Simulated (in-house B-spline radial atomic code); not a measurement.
Ionisation energies with and without relativity, with size and susceptibility from the Dirac run. Dirac energy differences include first-order Breit, QED and recoil terms. NIST's values go from ground level to ground level; the uncertainty of those that are theory runs from under 0.1 % in few-electron ions to several per cent in heavy many-electron ones. Computed with an all-electron radial atomic-structure program (B-spline basis): non-relativistic Hartree-Fock and Dirac-Hartree-Fock, averages of the configuration (point nuclei without relativity, finite nuclei with it).

```csv
ion,configuration,configuration after,ionisation non-relativistic (eV),ionisation Dirac Breit and QED (eV),tabulated value (eV),tabulated kind,radius at density 0.001 (bohr),diamagnetic susceptibility (10⁻⁶ cm³/mol)
Mn4+,[Ar] 3d3,[Ar] 3d2,70.27,69.93,72.41,semi-empirical,2.498,-8.6691
Sn4+,[Kr] 4d10,[Kr] 4d9,76.45,75.52,77.03,measured,2.741,-17.831
Hf4+,[Xe] 4f14,[Xe] 4f13,72.89,65.52,68.37,semi-empirical,2.874,-22.629
Ra4+,[Xe] 4f14 5d10 6s2 6p4,[Xe] 4f14 5d10 6s2 6p3,?,?,?,tabulated theory,?,?
Pa4+,[Rn] 5f1,[Xe] 4f14 5d10 6s2 6p6,?,?,?,tabulated theory,?,?
Am4+,[Rn] 5f5,[Rn] 5f4,58.61,49.75,50,tabulated theory,3.326,-36.873
```

Fill in the row of Ra4+.

ionisation non-relativistic (eV): 53.42; ionisation Dirac Breit and QED (eV): 54.98; tabulated value (eV): 52.9; radius at density 0.001 (bohr): 3.576; diamagnetic susceptibility (10⁻⁶ cm³/mol): -36.16.

Fill in the row of Pa4+.

ionisation non-relativistic (eV): 50.34; ionisation Dirac Breit and QED (eV): 42.76; tabulated value (eV): 44.3; radius at density 0.001 (bohr): 3.477; diamagnetic susceptibility (10⁻⁶ cm³/mol): -37.735.

Run times: 24 timed runs behind this needed 0.04 to 2.2 s of wall time each (median 0.66 s), on one thread (processor not recorded).
